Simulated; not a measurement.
`C[N](C)[Sn]([F])([F])[F]` from Hartree–Fock to CCSD(T)

```xyz
13

C    -1.308   -0.674    0.484
N    -0.263   -0.014   -0.276
C    -0.462    1.414   -0.434
Sn    1.588   -0.686   -0.097
F     2.537   -0.351    1.516
F     1.613   -2.570   -0.278
F     2.682    0.059   -1.450
H    -1.416   -0.282    1.505
H    -1.124   -1.749    0.542
H    -2.264   -0.532   -0.033
H     0.334    1.850   -1.041
H    -0.509    1.954    0.522
H    -1.407    1.582   -0.962
```

Charge 0, multiplicity 1. Correlated methods include outer-core shells of Sn, which these sets cover unevenly. Sn takes the def2 core potential. All single points use the PBE0-D4/def2-TZVP geometry. It is one conformer, not always the lowest. Frozen core, restricted reference.

| basis | HF (Eh) | MP2 corr. |
| --- | --- | --- |
| def2-SVP | -645.05866 | -1.12789 |
| def2-TZVPP | -645.61804 | -1.63146 |
| def2-QZVPP | -645.64383 | -1.95684 |

Problem. Estimate the CCSD correlation energy and the (T) correction in each basis where they were run (hartree).

Solution. 
| basis | CCSD corr. | (T) |
| --- | --- | --- |
| def2-SVP | -1.16749 | -0.02648 |
| def2-TZVPP | -1.64629 | -0.05576 |

Wall times of runs on this molecule (13 atoms): PBE0-D4/def2-SVP single point, 3.1 s on 2 threads; PBE0-D4/def2-TZVP vibrational analysis, 1.9 min on one NVIDIA H100 GPU, with 2 threads. The processor was AMD EPYC 7R13. The hosts and some GPUs were shared, and the program was a development build.
